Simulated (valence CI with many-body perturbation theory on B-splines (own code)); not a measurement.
**E1 transitions of Rn54+**

Method: valence CI with perturbative core correlation (CI+MBPT): four valence electrons over a frozen Dirac-Fock core [Ar] 3d10, radial functions for each j: 11 s, 11 p, 9 d, 7 f, 5 g, 2 h, 1 i, with the one-electron correlation potential Σ1 (screened to all orders), the two-electron term Σ2, the three-electron term Σ3, Breit, model QED; selected single and double excitations, second order for the rest (own B-spline code, finite nucleus).

The last digits are not significant, and no measured levels were compared; by estimate large intervals hold to a few tenths of a per cent, small ones and those within an open d or f shell to about a per cent.

Lines 151 to 200 of 256 in falling wavelength, among levels below 6782.3 × 10³ cm⁻¹, chosen from the strongest by gf and those to the six lowest levels. Wavelengths and rates use the calculated energies. Electric multipoles are in the length gauge, E1 and E2 with the static RPA response of the core. Weak lines are less certain than strong ones. Lines between different terms over intervals too small for the method are left out, as are lines whose strength nearly cancels. The highest levels of a list are the least certain.

Levels are named by their leading jj configuration (3d3/2^4 stands for four electrons in 3d with j = 3/2), which in mixed levels can hold well under half, so a name can repeat and another be missing. Letters in brackets count levels of one name in rising energy.

| λ vac (Å) | Upper | Lower | A (s⁻¹) | log gf | Branch % |
| --- | --- | --- | --- | --- | --- |
| 35.17 | (4s 4p1/2 4p3/2^2) J=0 | (4s^2 4p1/2 4p3/2) J=1 | 8.95e+11 | -0.78 | 100.0 |
| 35.13 | (4s 4p1/2 4p3/2 4d3/2) J=2 [b] | (4s^2 4p1/2 4d3/2) J=2 | 1.14e+12 | 0.02 | 65.8 |
| 35.01 | (4s 4p1/2 4p3/2 4d5/2) J=1 [b] | (4s^2 4p1/2 4d5/2) J=2 | 5.61e+11 | -0.51 | 45.0 |
| 35.00 | (4s^2 4p1/2 4f7/2) J=3 | (4s 4p1/2^2 4p3/2) J=2 | 1.45e+10 | -1.73 | 4.2 |
| 34.93 | (4p1/2^2 4p3/2^2) J=0 | (4s 4p1/2^2 4p3/2) J=1 | 1.66e+12 | -0.52 | 92.9 |
| 34.76 | (4s 4p1/2 4p3/2^2) J=1 [a] | (4s^2 4p1/2 4p3/2) J=2 | 9.64e+10 | -1.28 | 6.2 |
| 34.76 | (4s 4p1/2 4p3/2 4d3/2) J=0 [b] | (4s^2 4p1/2 4d3/2) J=1 | 1.46e+12 | -0.58 | 30.0 |
| 34.73 | (4s 4p1/2 4p3/2 4d3/2) J=3 [b] | (4s^2 4p1/2 4d3/2) J=2 | 2.26e+11 | -0.54 | 7.0 |
| 34.71 | (4s 4p1/2^2 4p3/2) J=1 | (4s^2 4p1/2^2) J=0 | 1.17e+12 | -0.20 | 93.7 |
| 34.71 | (4s 4p1/2 4p3/2 4d3/2) J=2 [d] | (4s^2 4p1/2 4d3/2) J=1 | 2.32e+12 | 0.32 | 40.1 |
| 34.70 | (4s 4p3/2^3) J=1 | (4s^2 4p3/2^2) J=0 | 1.32e+12 | -0.14 | 31.6 |
| 34.64 | (4s 4p1/2 4p3/2 4d3/2) J=1 [b] | (4s^2 4p1/2 4d3/2) J=2 | 5.94e+11 | -0.49 | 18.6 |
| 34.57 | (4s 4p1/2 4p3/2^2) J=2 [b] | (4s^2 4p1/2 4p3/2) J=2 | 2.15e+12 | 0.28 | 97.6 |
| 34.57 | (4s 4p1/2 4p3/2 4d3/2) J=2 [c] | (4s^2 4p1/2 4d3/2) J=2 | 1.61e+11 | -0.84 | 4.2 |
| 34.40 | (4s 4p1/2 4p3/2^2) J=1 [b] | (4s^2 4p1/2 4p3/2) J=2 | 1.90e+12 | 0.00 | 66.6 |
| 34.36 | (4s 4p1/2 4p3/2 4d3/2) J=1 [c] | (4s^2 4p1/2 4d3/2) J=2 | 1.64e+12 | -0.06 | 58.9 |
| 34.29 | (4s 4p1/2 4p3/2 4d5/2) J=1 [c] | (4s^2 4p1/2 4d5/2) J=2 | 7.13e+11 | -0.42 | 46.6 |
| 34.26 | (4s 4p1/2 4p3/2 4d5/2) J=2 [c] | (4s^2 4p1/2 4d5/2) J=3 | 1.29e+12 | 0.05 | 62.0 |
| 34.26 | (4s 4p1/2 4p3/2^2) J=1 [a] | (4s^2 4p1/2 4p3/2) J=1 | 1.42e+12 | -0.13 | 91.0 |
| 34.25 | (4s 4p1/2 4p3/2 4d3/2) J=3 [c] | (4s^2 4p1/2 4d3/2) J=2 | 2.25e+12 | 0.44 | 85.8 |
| 34.15 | (4s 4p1/2 4p3/2 4d5/2) J=2 [c] | (4s^2 4p1/2 4d5/2) J=2 | 1.28e+11 | -0.95 | 6.2 |
| 34.14 | (4p1/2^2 4p3/2^2) J=2 | (4s 4p1/2^2 4p3/2) J=2 | 7.42e+11 | -0.19 | 39.2 |
| 34.11 | (4s 4p1/2 4p3/2 4d5/2) J=3 [d] | (4s^2 4p1/2 4d5/2) J=3 | 1.32e+12 | 0.21 | 55.1 |
| 34.07 | (4s 4p1/2 4p3/2^2) J=2 [b] | (4s^2 4p1/2 4p3/2) J=1 | 1.70e+10 | -1.83 | 0.8 |
| 33.90 | (4s 4p1/2 4p3/2^2) J=1 [b] | (4s^2 4p1/2 4p3/2) J=1 | 9.12e+11 | -0.33 | 32.0 |
| 33.86 | (4s 4p1/2 4p3/2 4d5/2) J=2 [d] | (4s^2 4p1/2 4d5/2) J=3 | 4.98e+11 | -0.37 | 16.7 |
| 33.75 | (4s 4p1/2 4p3/2 4d5/2) J=2 [d] | (4s^2 4p1/2 4d5/2) J=2 | 1.06e+12 | -0.04 | 35.5 |
| 33.63 | (4s 4p3/2^3) J=1 | (4s^2 4p3/2^2) J=2 | 2.86e+12 | 0.16 | 68.3 |
| 33.02 | (4s 4p1/2 4p3/2 4d3/2) J=1 [d] | (4s^2 4p1/2 4d3/2) J=2 | 8.77e+10 | -1.37 | 1.7 |
| 32.75 | (4s 4p1/2 4p3/2 4d3/2) J=0 [a] | (4s 4p1/2^2 4p3/2) J=1 | 1.17e+11 | -1.72 | 76.4 |
| 32.73 | (4s 4p1/2 4p3/2 4d3/2) J=1 [a] | (4s 4p1/2^2 4p3/2) J=1 | 1.19e+07 | -5.24 | 0.0 |
| 32.67 | (4s 4p1/2 4p3/2 4d3/2) J=2 [a] | (4s 4p1/2^2 4p3/2) J=1 | 8.42e+10 | -1.17 | 20.8 |
| 32.57 | (4s 4p1/2 4p3/2 4d3/2) J=2 [d] | (4s^2 4p1/2 4d3/2) J=2 | 4.61e+11 | -0.44 | 8.0 |
| 32.08 | (4s 4p1/2 4p3/2 4d5/2) J=2 [a] | (4s^2 4p1/2 4d3/2) J=2 | 3.86e+09 | -2.53 | 0.5 |
| 31.51 | (4s 4p1/2 4p3/2 4d5/2) J=3 [a] | (4s^2 4p1/2 4d3/2) J=2 | 3.07e+08 | -3.49 | 0.0 |
| 31.23 | (4s 4p1/2 4p3/2 4d3/2) J=1 [a] | (4s 4p1/2^2 4p3/2) J=2 | 3.42e+10 | -1.82 | 35.8 |
| 31.18 | (4s 4p1/2 4p3/2 4d3/2) J=2 [a] | (4s 4p1/2^2 4p3/2) J=2 | 2.14e+11 | -0.81 | 52.8 |
| 31.07 | (4s 4p1/2 4p3/2 4d5/2) J=3 [b] | (4s^2 4p1/2 4d3/2) J=2 | 1.78e+09 | -2.74 | 0.2 |
| 31.05 | (4s 4p1/2 4p3/2 4d5/2) J=1 [a] | (4s^2 4p1/2 4d3/2) J=2 | 2.51e+10 | -1.96 | 2.5 |
| 30.91 | (4s 4p1/2 4p3/2 4d3/2) J=3 [a] | (4s 4p1/2^2 4p3/2) J=2 | 4.98e+10 | -1.30 | 43.2 |
| 30.84 | (4s 4p1/2 4p3/2 4d3/2) J=2 [b] | (4s 4p1/2^2 4p3/2) J=1 | 7.63e+10 | -1.26 | 4.4 |
| 30.82 | (4s 4p1/2 4p3/2 4d5/2) J=2 [b] | (4s^2 4p1/2 4d3/2) J=2 | 7.12e+09 | -2.29 | 0.8 |
| 30.46 | (4s 4p1/2 4p3/2 4d3/2) J=1 [b] | (4s 4p1/2^2 4p3/2) J=1 | 1.12e+11 | -1.33 | 3.5 |
| 30.40 | (4s 4p1/2 4p3/2 4d3/2) J=2 [c] | (4s 4p1/2^2 4p3/2) J=1 | 1.47e+10 | -1.99 | 0.4 |
| 30.38 | (4s 4p1/2 4p3/2 4d5/2) J=3 [c] | (4s^2 4p1/2 4d3/2) J=2 | 4.28e+08 | -3.38 | 0.0 |
| 30.25 | (4s 4p1/2 4p3/2 4d3/2) J=1 [c] | (4s 4p1/2^2 4p3/2) J=1 | 3.98e+10 | -1.79 | 1.4 |
| 30.17 | (4s 4p1/2 4p3/2 4d5/2) J=1 [b] | (4s^2 4p1/2 4d3/2) J=2 | 3.51e+09 | -2.84 | 0.3 |
| 29.64 | (4s 4p1/2 4p3/2 4d5/2) J=1 [c] | (4s^2 4p1/2 4d3/2) J=2 | 2.97e+09 | -2.93 | 0.2 |
| 29.53 | (4s 4p1/2 4p3/2 4d5/2) J=2 [c] | (4s^2 4p1/2 4d3/2) J=2 | 6.67e+08 | -3.36 | 0.0 |
| 29.51 | (4s 4p1/2 4p3/2 4d3/2) J=2 [b] | (4s 4p1/2^2 4p3/2) J=2 | 4.47e+11 | -0.53 | 25.9 |

Run time: the calculation behind this took 2.7 min on one thread of Intel Xeon 6975P-C (Granite Rapids). The host was shared, so the time is rough.
